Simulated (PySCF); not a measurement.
Level of theory: PBE-D3(BJ)/def2-TZVP // PBE0-D3(BJ)/def2-TZVP in PySCF 2.14.0. All species are isolated molecules in the gas phase. One relaxed conformer stands for a flexible species; it need not be the lowest. 

Reference species (SMILES): `CC(C)=S` (neutral, multiplicity 1).

| Property | Result |
|---|---|
| LUMO | -2.78 eV |
| HOMO | -5.03 eV |

Changed species: `C=CCS` (C–C–C–S torsion -119°, C–C–S–H torsion 57°).

### Question
Give the shifts of the LUMO and HOMO.

### Answer
the LUMO rises by 1.65 eV, to -1.13 eV; the HOMO falls by 0.60 eV, to -5.63 eV.
